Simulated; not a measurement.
A structure relaxed at PBE0-D4/def2-TZVP, charge 0, multiplicity 1:

| atom | x (Å) | y (Å) | z (Å) |
| --- | --- | --- | --- |
| C1 | -0.9312 | -1.5253 | 1.5296 |
| C2 | 0.1432 | -0.6148 | 0.9774 |
| N3 | -0.3230 | 0.2883 | -0.0535 |
| Al4 | -1.9244 | 0.3587 | -0.8260 |
| C5 | 0.6918 | 1.2477 | -0.4595 |
| C6 | 1.8511 | 0.6502 | -1.2437 |
| H7 | -0.5157 | -2.1579 | 2.3167 |
| H8 | -1.3429 | -2.1788 | 0.7567 |
| H9 | -1.7590 | -0.9536 | 1.9578 |
| H10 | 0.9676 | -1.2365 | 0.6011 |
| H11 | 0.5698 | -0.0214 | 1.8016 |
| H12 | -3.0810 | -0.6635 | -0.4796 |
| H13 | -2.0941 | 1.5210 | -1.8906 |
| H14 | 1.0846 | 1.7599 | 0.4321 |
| H15 | 0.2150 | 2.0188 | -1.0728 |
| H16 | 2.5529 | 1.4341 | -1.5397 |
| H17 | 2.4074 | -0.0845 | -0.6583 |
| H18 | 1.4880 | 0.1576 | -2.1494 |

Task: Give its formula and SMILES.

Result: C4H12AlN, `CC[N]([AlH2])CC`.

Task: Point group (tolerance 0.08 Å, 0.16 Å for H)?

Result: C1.

Task: Summarise the bond lengths by kind.

Result: 2 × C–C 1.513 to 1.522 Å; 10 × C–H 1.092 to 1.102 Å; 2 × C–N 1.448 to 1.454 Å; 1 × Al–N 1.779 Å; 2 × Al–H 1.582 to 1.585 Å.

Computed with an electronic-structure code.

Wall time of a run on this molecule (18 atoms): PBE0-D4/def2-TZVP relaxation, 3.1 min. It ran on 4 threads of Arm Neoverse V2. The host was shared, and the program was a development build.
